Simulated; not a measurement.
Two isomers of CH7BSSi: A = `B[SiH](C)S`, B = `B[SiH2]CS`.

Isolated molecules relaxed with PBE0-D4/def2-TZVP; ΔE leaves out vibrations. CBS: MP2 limit from def2 TZ/QZ plus the TZ coupled-cluster correction, frozen cores. DFT in def2-TZVPP. B3LYP here is the variant with VWN-RPA as its local correlation; programs differ in this. One conformer a species, not always the lowest.

A:

```xyz
11

B    -0.528   -1.900    0.356
Si    0.452   -0.197   -0.058
C    -0.654    1.198   -0.644
S     1.545    0.365    1.705
H    -0.258   -2.590    1.295
H    -1.398   -2.278   -0.375
H     1.409   -0.533   -1.159
H    -1.381    1.469    0.124
H    -0.064    2.086   -0.883
H    -1.195    0.895   -1.545
H     2.073    1.486    1.184
```

B:

```xyz
11

B     0.5776   -1.3922   -1.6436
Si    0.8348   -0.1050   -0.1236
C    -0.7876    0.5196    0.6117
S    -0.4659    1.6632    1.9713
H    -0.4978   -1.7316   -2.0435
H     1.5361   -1.8547   -2.1898
H     1.6306   -0.7743    0.9470
H     1.6329    1.0601   -0.6063
H    -1.3572    1.0148   -0.1787
H    -1.3623   -0.3411    0.9629
H    -1.7410    1.9412    2.2925
```

Question: Which is lower in electronic energy at CCSD(T)/CBS, and by how much? (Best estimate.)

Answer: Computed: A, by 122.0 kJ/mol.

Question: Give E(B) − E(A) in kJ/mol with MP2/def2-TZVPP, B3LYP-D4, r2SCAN-D4, PBE0-D4, CCSD/def2-TZVPP, HF/def2-TZVPP, ωB97M-V. (Estimate.)

Answer: the program gave: MP2/def2-TZVPP 124.7, B3LYP-D4 121.1, r2SCAN-D4 125.9, PBE0-D4 123.4, CCSD/def2-TZVPP 120.3, HF/def2-TZVPP 120.9, ωB97M-V 122.0. None reverses the order clearly.

Question: Does the order hold for the free energy at 298.15 K (harmonic terms from PBE0-D4)? (Best estimate.)

Answer: the program gave: Yes: G(B) − G(A) = +115.6 kJ/mol, for one conformer each. Modes under 60 cm⁻¹, often nearly free rotors, make the harmonic entropy too high.

Largest T1 diagnostic: 0.011.

Leaving LDA and LC-ωPBE aside and taking each functional with its dispersion term where it has one, the values, not all of them listed here, spread over 9.0 kJ/mol, from BLYP-D4 to B97M-V. At CCSD(T), def2-SVP lies −7.2 kJ/mol from the extrapolated value and def2-TZVPP −1.7 kJ/mol.

Wall times of runs on species here (11 atoms): BLYP-D4/def2-TZVPP single point (2 runs), 4.2 to 5.5 s each; CCSD(T)/def2-SVP single point (2 runs), 5.5 to 7.5 s each; B3LYP-D4/def2-TZVPP single point (2 runs), 9 to 13 s each; B97M-V/def2-TZVPP single point (2 runs), 18 to 23 s each; PBE0-D4/def2-TZVP relaxation (2 runs), 63 s to 1.8 min each; CCSD(T)/def2-TZVPP single point (2 runs), 10 to 13 min each. They ran on 2 threads of Arm Neoverse N1 or Arm Neoverse V1. The hosts were shared, and the program was a development build.
